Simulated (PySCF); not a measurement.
Two species compared at the same levels of theory.

First species: C4H3F3O2.
InChI=1S/C4H3F3O2/c1-9-4(8)2(5)3(6)7/h1H3

Second species: C7H4F2.
SMILES: `c1(F)c2c(cc(F)c1)C2`

Levels: CAM-B3LYP/def2-SVPD for dipole moment, HOMO energy, LUMO energy, HOMO–LUMO gap, static isotropic polarisability and electronic spatial extent ⟨r²⟩ about the centre of nuclear charge; TDDFT CAM-B3LYP/def2-SVPD for lowest singlet excitation; TDA CAM-B3LYP/def2-SVPD for lowest triplet excitation (Tamm–Dancoff); ΔSCF CAM-B3LYP/def2-SVPD for vertical ionisation energy; PBE0-D3(BJ)/def2-SVP for rotational constant A and rotational constant C. Geometries: PBE0-D3(BJ)/def2-SVP. Each structure is a single optimised conformer of the isolated species, non-relativistic unless stated. Electronic properties by PySCF.

The conformers computed, where there is a choice (atom-mapped SMILES and torsion angles):
- `[CH3:1][O:2][C:3](=[O:4])[C:5]([F:6])=[C:7]([F:8])[F:9]`: C1–O2–C3–O4 0°, O2–C3–C5–F6 -1°

Q: Which has the higher HOMO energy?

A: The second: -8.44 eV against -9.38 eV, a difference of 0.94 eV.

Q: Which has the higher T1 energy?

A: The second: 4.03 eV against 3.70 eV, a difference of 0.33 eV.

Q: Which of the two has the higher rotational constant A, and by how much?

A: The first: 3.343 GHz against 2.473 GHz, a difference of 0.870 GHz.

Q: Which has the higher vertical ionisation energy?

A: The first: 10.40 eV against 9.21 eV, a difference of 1.19 eV.

Q: Which of the two has the higher LUMO energy, and by how much?

A: The second: 0.32 eV against -0.43 eV, a difference of 0.75 eV.

Q: Which of the two has the higher dipole moment, and by how much?

A: The second: 1.77 D against 1.59 D, a difference of 0.18 D.

Q: Which has the higher HOMO–LUMO gap?

A: The first: 8.95 eV against 8.76 eV, a difference of 0.19 eV.

Q: Which of the two has the higher S1 energy, and by how much?

A: The first: 5.40 eV against 5.30 eV, a difference of 0.10 eV.

On the first: S1 lies 3.55 eV below the HOMO–LUMO gap; its leading configuration is HOMO−1→LUMO, weight 0.94. The ΔSCF ionisation energy exceeds −ε(HOMO) by 1.02 eV with CAM-B3LYP.

On the second: The principal polarisabilities are 47.6, 85.2 and 98.8 au; their mean is the isotropic value. The 10 singlets span 5.30 to 7.87 eV, and their oscillator strengths add up to 0.97.

Wall time of the runs with 12 to 13 atoms in the input: PBE0-D3(BJ)/def2-SVP geometry optimisation (2 runs), 69 to 91 s each; TDDFT CAM-B3LYP/def2-SVPD (2 runs), 2.4 to 2.9 min each. They ran on one thread (processor not recorded). This isn't a like-for-like benchmark.
